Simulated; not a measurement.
Computed with an electronic-structure code on PBE0-D4/def2-TZVP structures; ΔE is electronic, products minus reactants. CBS: MP2 limit from def2 TZ/QZ plus the TZ coupled-cluster correction, frozen cores. DFT in def2-TZVPP. Each species was taken in one conformer, which may not be the lowest.

Reaction (isomerisation): `O[SiH2]OCF` → `CO[SiH](O)F`

`O[SiH2]OCF`:

```xyz
10

O    -0.102    1.308   -1.448
Si    0.004    1.180    0.184
O    -0.461   -0.315    0.714
C     0.075   -1.511    0.305
F     1.372   -1.634    0.749
H    -0.974    1.348   -1.842
H    -0.933    2.092    0.877
H     1.420    1.450    0.498
H     0.104   -1.595   -0.788
H    -0.505   -2.323    0.751
```

`CO[SiH](O)F`:

Z-matrix (Å, degrees):
```
C
O 1 1.412
H 1 1.091 2 108.1
H 1 1.095 2 111.2 3 -119.0
H 1 1.094 2 111.3 3 119.4
Si 2 1.623 1 125.5 3 -176.0
F 6 1.595 2 107.9 1 49.5
O 6 1.619 2 108.8 1 170.5
H 6 1.471 2 114.0 1 -68.9
H 8 0.958 6 118.6 2 -39.6
```

CCSD(T)/CBS gives -217.4 kJ/mol.

Another level gave -210.8 kJ/mol. Which?
A. ωB97X-V/def2-TZVPP
B. PBE-D4/def2-TZVPP
C. MP2/def2-TZVPP
D. r2SCAN-D4/def2-TZVPP

D. r2SCAN-D4 -210.8, MP2/def2-TZVPP -219.8, ωB97X-V -204.8, PBE-D4 -197.8 kJ/mol.

Largest T1 diagnostic among the species: 0.012.

From PBE to PBE0 (25 % exact exchange), in def2-TZVPP and without D4, ΔE moves by −6.7 kJ/mol.

CCSD(T)/CBS has its own doubt, a few kJ/mol and more with outer-core shells, so smaller differences from it don't rank the levels.

Wall-clock times of runs on species here (10 atoms): PBE-D4/def2-TZVPP single point (2 runs), 2 to 3.4 s each; r2SCAN-D4/def2-TZVPP single point (2 runs), 3.9 to 7 s each; PBE0-D4/def2-TZVP relaxation (2 runs), 37 s to 2.8 min each; CCSD(T)/def2-TZVPP single point (2 runs), 2.1 to 3.5 min each. They ran on 4 threads of Arm Neoverse N1 (where recorded). Some hosts were shared with other jobs. The program was a development build.
